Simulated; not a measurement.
Input (RPA@PBE/def2-QZVPP): A basis named .json is the Basis Set Exchange file of that set.

Input:
```yaml
crystal:
  periodic: [false, false, false]
  atoms:
    - {symbol: Rb, position_ang: [0.00000000, 0.00000000, 0.00000000]}
basis:
  gaussian:
    orbitals: def2-QZVPP.json
hamiltonian:
  xc: pbe
magnetization: {spin_polarized: true, initial_magnetization: 1}
correlation: {method: rpa, electrons: outside_noble_gas}
scf: {lower_state_search: full}
```

Output:

```
Functional definition: PBE
integrals: 0.02 GiB planned
389 factors; integrals over basis functions are off by at most 2.4e-4 eV
mean field: 0.15 GiB planned
mean field evaluation 1: about -655.3148 eV, gradient 1.2e0 eV
mean field evaluation 2: about -655.3102 eV, gradient 1.1e0 eV
mean field evaluation 4: about -655.3197 eV, gradient 2.0e-2 eV
mean field evaluation 8: about -655.3197 eV, gradient 5.9e-4 eV
mean field evaluation 16: about -653.9294 eV, gradient 1.3e0 eV
mean field evaluation 32: about -655.3197 eV, gradient 2.4e-3 eV
mean field evaluation 64: about -655.3197 eV, gradient 6.9e-6 eV
mean field -655.31972015 eV, -24.0825555239 hartree, gradient 5.5e-6 eV, S^2 0.750124; 4 other end points of the search recorded, 0 dependent functions left out
4 core orbitals not correlated
reference -647.62720889 eV, -23.7998609491 hartree; 1, 0 occupied and 58, 59 virtual orbitals, 389 factors
Total energy: -648.04981067 eV, -23.8153912780 hartree
```
